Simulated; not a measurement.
`COB(N)[SiH3]` + HCl → `COB([SiH3])Cl` + NH₃  (ligand exchange at a B–N bond)

Computed with an electronic-structure code on PBE0-D4/def2-TZVP structures; ΔE is electronic, products minus reactants. CCSD(T)/CBS adds triple-zeta CCSD(T) − MP2 to the extrapolated MP2 energy (def2 sets, frozen cores). This one scheme is used for every species. DFT in def2-TZVPP. B3LYP here is the variant with VWN-RPA as its local correlation; programs differ in this. One conformer a species, not always the lowest.

```json
{"level": "PBE-D4", "ΔE (kJ/mol)": "11.9", "difference from CCSD(T)/CBS": "1.7"}
{"level": "r2SCAN-D4", "ΔE (kJ/mol)": "12.0", "difference from CCSD(T)/CBS": "1.8"}
{"level": "PBE0-D4", "ΔE (kJ/mol)": "14.1", "difference from CCSD(T)/CBS": "3.9"}
{"level": "B3LYP-D4", "ΔE (kJ/mol)": "14.4", "difference from CCSD(T)/CBS": "4.2"}
{"level": "ωB97M-V", "ΔE (kJ/mol)": "14.9", "difference from CCSD(T)/CBS": "4.7"}
{"level": "B2PLYP", "ΔE (kJ/mol)": "12.0", "difference from CCSD(T)/CBS": "1.8"}
{"level": "PBE0", "ΔE (kJ/mol)": "13.6", "difference from CCSD(T)/CBS": "3.4"}
{"level": "SCS-MP2/def2-TZVPP", "ΔE (kJ/mol)": "10.9", "difference from CCSD(T)/CBS": "0.7"}
{"level": "MP2/def2-QZVPP", "ΔE (kJ/mol)": "7.9", "difference from CCSD(T)/CBS": "-2.3"}
{"level": "HF/CBS(def2)", "ΔE (kJ/mol)": "13.9", "difference from CCSD(T)/CBS": "3.7"}
{"level": "CCSD(T)/CBS", "ΔE (kJ/mol)": "10.2", "difference from CCSD(T)/CBS": "0"}
```

Largest T1 diagnostic among the species: 0.013.

CCSD(T)/CBS has its own doubt, a few kJ/mol and more with outer-core shells, so smaller differences from it don't rank the levels.

Wall-clock times of runs on species here (2 to 13 atoms): B97M-V/def2-TZVPP single point (2 runs), 0.7 to 1.2 s each on 2 threads; CCSD(T)/def2-TZVPP single point (4 runs), 0.25 s to 2.8 min each on 2 to 4 threads. They ran on various AMD EPYC, Arm Neoverse and Intel Xeon processors (where recorded). Some hosts were shared, so the times are rough. The program was a development build.
